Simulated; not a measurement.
Reactions of `B[CH2][AlH2]`.

Computed with an electronic-structure code on PBE0-D4/def2-TZVP structures; ΔE is electronic, products minus reactants. CCSD(T)/CBS is the MP2 limit (def2-TZVPP, def2-QZVPP) plus CCSD(T) − MP2 in def2-TZVPP, frozen cores. This one scheme is used for every species. Functionals use def2-TZVPP. Elements past krypton have def2 core potentials. For Te outer-core shells are correlated without core-valence functions, which leaves a few kJ/mol of doubt a bond. Scalar relativity is left out up to krypton. One conformer a species, not always the lowest. Close contacts that the SMILES don't draw, and that count in the energies: O···B 1.76 Å in `BC(C)CO`.

```csv
reaction,CCSD(T)/CBS(def2) (eV)
`B[CH2][AlH2]` + `B[SiH]([SiH3])O[SiH3]` → `[AlH2][SiH]([SiH3])O[SiH3]` + `BCB`,?
`B[CH2][AlH2]` + `CB[TeH]` → `CB[Te][AlH2]` + `BC`,?
`B[CH2][AlH2]` + `C=N` → `BN=C` + `[CH3][AlH2]`,-0.78
`B[CH2][AlH2]` + `[OH][Al]([F])[SH]` → `BC[O][Al]([F])[SH]` + `[AlH3]`,1.52
`B[CH2][AlH2]` + `N=CO` → `N=C[O][AlH2]` + `BC`,-0.89
`B[CH2][AlH2]` + `OB[SiH2][AlH2]` → `BOB[SiH2][AlH2]` + `[CH3][AlH2]`,-0.74
`B[CH2][AlH2]` + `FBOC[SiH3]` → `[AlH2][O]C[SiH3]` + `BCBF`,0.29
`B[CH2][AlH2]` + `C[N](C)[ZnH]` → `B[N](C)[ZnH]` + `C[CH2][AlH2]`,?
`B[CH2][AlH2]` + `CCCO` → `BC(C)CO` + `[CH3][AlH2]`,0.42
`B[CH2][AlH2]` + `CN[SiH2]F` → `BN(C)[SiH2]F` + `[CH3][AlH2]`,-0.99
```

Problem. Fill in the missing values. (Best estimate.)

Solution. Computed: `B[CH2][AlH2]` + `B[SiH]([SiH3])O[SiH3]` → `[AlH2][SiH]([SiH3])O[SiH3]` + `BCB`: +0.02 eV; `B[CH2][AlH2]` + `CB[TeH]` → `CB[Te][AlH2]` + `BC`: -0.77 eV; `B[CH2][AlH2]` + `C[N](C)[ZnH]` → `B[N](C)[ZnH]` + `C[CH2][AlH2]`: -1.39 eV.

Largest T1 diagnostic: 0.017, for `BOB[SiH2][AlH2]`.

Wall-clock times of runs on species here (4 to 14 atoms): PBE0-D4/def2-TZVPP single point (27 runs), 0.35 to 5.5 s each; PBE0-D4/def2-TZVP vibrational analysis (21 runs), 6 s to 3.6 min each. They ran on 2 to 4 threads of various AMD EPYC, Arm Neoverse and Intel Xeon processors (where recorded). Some hosts were shared with other jobs. The program was a development build.
